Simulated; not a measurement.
The gradient vanishes at this geometry of [HfH2Cl]+.

```xyz
4

Hf     0.0555     0.0961     0.0000
H      1.8691     0.0972     0.0000
H     -0.8504     1.6672     0.0000
Cl    -1.0742    -1.8605     0.0000
```
Charge +1, spin multiplicity 1.

Question: Is this stationary point a minimum or a saddle point for PBE0-D3(BJ)/def2-TZVP with def2 ECPs, restricted as run? Give the evidence from the Hessian.

Answer: First-order saddle, 439i cm⁻¹. Vibrational wavenumbers (cm⁻¹): 439i, 388, 433, 784, 1820, 1843. The lowest imaginary mode moves mainly H2, H3. Stepping along it and relaxing lowers the energy by 10.6 kcal/mol: the bonds are kept, in a shape that is pyramidal, angles summing to 301° (that point against this one: sorted bond angles differing by up to 20°), and the point group is then Cs (minimum). The finite-difference Hessian keeps the D3 coordination weights fixed. Spin–orbit coupling is left out, which matters for heavy atoms.
